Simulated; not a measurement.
`FB(Cl)[O][InH2]` + `C=CBr` → `[Br][InH2]` + `C=COB(F)Cl` at 500 K and 1 bar (formal exchange of groups at the In–O bond).

Program: an electronic-structure code. Geometries: PBE0-D4/def2-TZVP. ΔE: electronic, gas phase. CBS: MP2 limit from def2 TZ/QZ plus the TZ coupled-cluster correction, frozen cores. def2 core potentials past Kr. For Br, In outer-core shells are correlated without core-valence functions, which leaves a few kJ/mol of doubt a bond. Scalar relativity is left out up to krypton. Each species was taken in one conformer, which may not be the lowest.

```tsv
species	CCSD(T)/CBS energy (Eh)	H − E (kJ/mol)	S (J/(mol·K))
`FB(Cl)[O][InH2]`	-850.71381	108.0	444.4
`C=CBr`	-2651.19815	136.0	308.1
`[Br][InH2]`	-2764.36342	58.2	318.8
`C=COB(F)Cl`	-737.56922	188.8	401.6
```

H − E and S are ideal-gas, rigid-rotor, harmonic terms from PBE0-D4/def2-TZVP, for one conformer and one mirror image of each species. 1 Eh = 2625.50 kJ/mol, R = 8.31446 J/(mol·K).

Problem. By hand: ΔE, ΔH, ΔS and ΔG.

Solution. ΔE = (-2764.36342) + (-737.56922) − (-850.71381) − (-2651.19815) = -0.02068 Eh = -54.3 kJ/mol. Δ(H − E) = 58.2 + 188.8 − 108.0 − 136.0 = 3.0, so ΔH = -51.3 kJ/mol. ΔS = 318.8 + 401.6 − 444.4 − 308.1 = -32.1 J/(mol·K). ΔG = -51.3 − 500 × (-32.1)/1000 = -35.2 kJ/mol.

Problem. By hand: the equilibrium constant, and the temperature at which ΔG would vanish if ΔH and ΔS stayed fixed.

Solution. log₁₀ K = −ΔG/(RT ln 10) = 3.7. ΔG = 0 at ΔH/ΔS = 1598 K.

ΔH outweighs TΔS. A doubt of 5 kJ/mol in ΔE shifts log₁₀ K by 0.5 here. Other conformers and mirror images would add mixing entropy, several J/(mol·K) or more a flexible species. Modes under 60 cm⁻¹, often nearly free rotors, make the harmonic entropy too high. These are equilibria of isolated gas molecules and say nothing of rates. Largest T1 diagnostic: 0.014 (customary marks: 0.02 for closed shells, 0.045 for open ones).

Wall times of runs on species here (4 to 9 atoms): PBE0-D4/def2-TZVP relaxation (4 runs), 7 to 56 s each; PBE0-D4/def2-TZVP vibrational analysis (4 runs), 12 s to 2.2 min each. They ran on 4 threads of various Arm Neoverse and Intel Xeon processors. The hosts were shared with other jobs. The program was a development build.
